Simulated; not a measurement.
All-electron atom: Db4+ in [Rn] 5f14 6d1. Calculated with a radial shooting solver on a logarithmic mesh with Libxc functionals: Dirac Kohn-Sham, PBE, spin-unpolarised, spherical densities, finite nucleus; open shells fill j = l - 1/2 first; Fermi nuclear charge, rms radius 5.96 fm (estimated from 0.836 A^(1/3) + 0.57 fm).

Normalised radial functions P(r) = r R(r) (large component), r in bohr:

| r | 5d5/2 | 6p1/2 |
|---|---|---|
| 0.002527 | 0.0004 | 0.0570 |
| 0.003956 | 0.0015 | 0.0839 |
| 0.006241 | 0.0051 | 0.1236 |
| 0.009768 | 0.0165 | 0.1733 |
| 0.01541 | 0.0512 | 0.2162 |
| 0.02432 | 0.1416 | 0.1969 |
| 0.03806 | 0.3231 | 0.0406 |
| 0.06005 | 0.5516 | -0.2257 |
| 0.09474 | 0.4923 | -0.2466 |
| 0.1483 | -0.2162 | 0.2248 |
| 0.234 | -0.8216 | 0.3132 |
| 0.3662 | 0.1368 | -0.4731 |
| 0.5777 | 1.3829 | -0.1982 |
| 0.9115 | 0.9442 | 0.9597 |
| 1.427 | 0.2080 | 0.8793 |
| 2.251 | 0.0121 | 0.2395 |
| 3.552 | 0.0001 | 0.0168 |
| 5.559 | 0.0000 | 0.0002 |

5d5/2: eigenvalue -211.70 eV, 2 radial nodes at r = 0.133, 0.352 bohr, <r> = 0.687 bohr, 90 % of the charge inside 0.995 bohr. 6p1/2: eigenvalue -93.844 eV, 4 radial nodes at r = 0.0410, 0.124, 0.284, 0.622 bohr, <r> = 1.21 bohr, 90 % of the charge inside 1.73 bohr.

The run behind this took 0.23 s of wall time on one thread (processor not recorded).
